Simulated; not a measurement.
Input:

Input:
```yaml
crystal:
  periodic: [false, false, false]
  atoms:
    - {symbol: Te, position_ang: [-0.01364257, 0.01570217, -1.36551830]}
    - {symbol: Te, position_ang: [-0.02506281, 0.00587325, 1.36543410]}
    - {symbol: H, position_ang: [1.58370894, 0.46887769, -1.51907689]}
    - {symbol: H, position_ang: [0.42897095, -1.59079914, 1.52345558]}
basis:
  gaussian:
    orbitals: def2-TZVPP
magnetization: {spin_polarized: false}
correlation: {method: ccsd_t, electrons: outside_noble_gas}
```

**Question.** Which total energy does the run end on?

**Answer.** -535.50311 Eh (CCSD(T)/def2-TZVPP). The basis has 128 functions.
